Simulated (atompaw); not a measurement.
## Pd: PAW (atompaw) pseudisation with PBEsol, scalar-relativistic reference atom.

* Element: Pd (Z = 46)
* Generator: atompaw 4.2.0.5
* Type: PAW
* Functional: PBEsol
* Relativity: scalar-relativistic
* Frozen core: [Ar] 3d10
* Valence charge: 18
* Reference configuration: 4s2 4p6 4d9 5s0 5p0 (charge +1)
* Partial waves: 4s (bound): rc 1.25 bohr; 5s (bound, empty): rc 1.80 bohr; 4p (bound): rc 1.10 bohr; 5p (bound, empty): rc 1.80 bohr; 4d (bound): rc 1.10 bohr; 4d channel at 2.3 Ry: rc 1.10 bohr
* Local potential: troulliermartins scheme with l = 3 at -0.5 Ry, radius 1.35 bohr
* Core correction: smooth core density matched at 1.40 bohr
* Augmentation charge: besselshape compensation charge, radius 1.60 bohr; PAW radius 1.80 bohr; waves and projectors: custom rrkj gramschmidtortho

(1) Is a potential produced?

Answers

(1) No. atompaw 4.2.0.5 stopped with "atompaw: The overlap operator has at least one negative eigenvalue!": the overlap operator built from these waves and projectors is not positive definite.

Time and hardware: the atompaw run behind this lasted 2 s of wall time on one thread (processor not recorded).
